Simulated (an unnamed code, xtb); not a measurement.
**A geometry optimisation of CH3F2Si− with r2SCAN-D4/def2-SVPD**

The starting geometry of this gas-phase singlet has its atoms placed at random.

```xyz
7

C    -1.7869    0.9141    0.9703
F     0.8304   -1.1669   -0.9182
F     0.1528   -0.3303   -1.9807
Si   -0.8094   -1.1709    0.4709
H    -0.3283   -0.4382    2.0734
H    -1.2695    1.7330   -0.1526
H    -0.6140    1.3322    1.0903
```

**Question.** Guess where an optimisation with r2SCAN-D4/def2-SVPD ends from this start.

**Answer.** It ends as `[CH2-][SiH](F)F`. Distances that change by over a tenth: C1–H7 (1.25 → 1.10 Å). Contacts that close: C1–Si4 (2.36 → 1.74 Å), C1–H6 (1.48 → 1.10 Å), F2–Si4 (2.15 → 1.69 Å), F3–Si4 (2.76 → 1.69 Å), Si4–H5 (1.83 → 1.50 Å).

The energy falls by 13.76 eV over 21 steps:

| step | E − E(last) (eV) |
| --- | --- |
| 1 | 13.756 |
| 3 | 8.181 |
| 5 | 4.805 |
| 8 | 2.931 |
| 10 | 1.628 |
| 12 | 1.007 |
| 14 | 0.336 |
| 17 | 0.003 |
| 19 | 0.000 |
| 21 | 0.000 |

Final geometry (Å):

```xyz
7

C    -1.2947    0.9741    0.4486
F    -0.6431   -1.8363   -0.3145
F     0.8705   -0.1153   -1.2069
Si   -0.1406   -0.2835    0.1321
H     0.8029   -0.5705    1.2655
H    -2.0541    1.3493   -0.2457
H    -1.3658    1.3554    1.4744
```

From the same start GFN2-xTB reaches the same bonding as this run.

From so rough a start the end depends on the optimiser's path, so another program may land elsewhere. No frequencies were run, so the end isn't proven a minimum. Run with the unnamed code, 32 s on 2 threads of Intel(R) Xeon(R) Platinum 8488C (Sapphire Rapids), on a shared host.
